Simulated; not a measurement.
## Energy profile

The step: BHCl₂ ([Cl][BH][Cl]) + CH₄O ([CH3][OH]) → CH₃BCl₂O ([CH3][O][B]([Cl])[Cl]) + H₂; bonds formed: H2–H5; dative contacts that become bonds: B1–O6; bonds broken: B1–H2, H5–O6 (atoms numbered as in the saddle structure below).

```json
{"atom": "B1", "x (Å)": "-1.0906", "y (Å)": "0.4566", "z (Å)": "-0.0401"}
{"atom": "H2", "x (Å)": "-1.7367", "y (Å)": "-0.4334", "z (Å)": "0.7654"}
{"atom": "Cl3", "x (Å)": "-1.2689", "y (Å)": "-0.1490", "z (Å)": "-1.7182"}
{"atom": "Cl4", "x (Å)": "-1.7509", "y (Å)": "2.0750", "z (Å)": "0.3178"}
{"atom": "H5", "x (Å)": "-0.7374", "y (Å)": "-0.4837", "z (Å)": "0.9792"}
{"atom": "O6", "x (Å)": "0.2545", "y (Å)": "0.2073", "z (Å)": "0.6164"}
{"atom": "C7", "x (Å)": "1.3661", "y (Å)": "-0.3238", "z (Å)": "-0.1004"}
{"atom": "H8", "x (Å)": "2.1537", "y (Å)": "-0.5096", "z (Å)": "0.6278"}
{"atom": "H9", "x (Å)": "1.1053", "y (Å)": "-1.2495", "z (Å)": "-0.6162"}
{"atom": "H10", "x (Å)": "1.7050", "y (Å)": "0.4101", "z (Å)": "-0.8317"}
```

Electronic energies by CCSD(T) at an estimated basis limit (MP2 extrapolated from triple and quadruple zeta, plus CCSD(T) − MP2 in triple zeta), on PBE0-D4/def2-TZVP structures; CH5BCl2O, singlet; no counterpoise correction. Program: an electronic-structure code. Basis: def2-TZVPP and def2-QZVPP. Cores are frozen in the correlated methods. Extrapolation: Hartree–Fock as exp(−7.88 √X), correlation as X^−2.97.

Problem. Give the profile in kcal/mol, counted from the separated reactants. (To be estimated.)

Solution. The calculation gives:
| point | kcal/mol |
| --- | --- |
| separated: BHCl2 (linked as [Cl][BH][Cl]; B1, H2, Cl3, Cl4; singlet) + CH4O (linked as [CH3][OH]; H5, O6, C7, H8, H9, H10; singlet) | 0.00 |
| start structure | -15.49 |
| saddle | 18.80 |
| end structure | -28.61 |
| separated: CH3BCl2O (linked as [CH3][O][B]([Cl])[Cl]; B1, Cl3, Cl4, O6, C7, H8, H9, H10; singlet) + H2 (H2, H5; singlet) | -27.71 |

T1 diagnostic: at most 0.012.

The step is the kind of ligand exchange by which a precursor binds to a hydroxyl group, or is hydrolysed, in atomic layer deposition of oxides.

For scale, one of the runs: CCSD(T)/def2-TZVPP, 247 basis functions, launched by `dft run in.yaml --threads 4 --pin off --events-out ev --progress --plain --max-ram 9574MiB`. Hardware: 4 CPU threads of an Arm Neoverse V1, shared host. Wall time 2.9 min; peak host memory 5 GiB.
